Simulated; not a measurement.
Values are calculated unless marked as measured or tabulated.
Species: the iodine ion I3+. Configuration: [Kr] 4d10 5s1 5p2 4f1 (not the ground configuration). Code: a radial shooting solver on a logarithmic mesh with Libxc functionals. Model: Dirac Kohn-Sham, XLYP, spin-unpolarised, spherical densities, finite nucleus; open shells are shared between the two j in proportion to 2j + 1; Fermi nuclear charge, rms radius 4.75 fm.

Radial electron density D(r) = 4 pi r^2 rho(r):

r (bohr)  D(r) (e/bohr)
0.001703          4.879
0.002289          7.914
0.003053          12.41
0.004105          19.16
0.005475          28.19
0.007361          39.88
0.009818          52.41
0.0132            63.73
0.01761           69.56
0.02367           67.99
0.03157           62.30
0.04245           61.85
0.05707           73.78
0.07612           87.51
0.1023            83.69
0.1365            66.80
0.1835            65.83
0.2448            74.61
0.3291            55.62
0.4389            28.04
0.5901            26.03
0.787             26.90
1.058             15.12
1.411             6.135
1.897             2.965
2.551             1.367
3.402            0.4191
4.574           0.09065
6.101           0.01471
8.203         0.0008905

D(r) has 4 maxima, at r = 0.0191, 0.0845, 0.243, 0.698 bohr, and minima at 0.0373, 0.159, 0.511 bohr, inside which lie 2.03, 11.16, 28.98 electrons.

The run behind this took 0.22 s (wall time) on one thread (processor not recorded).
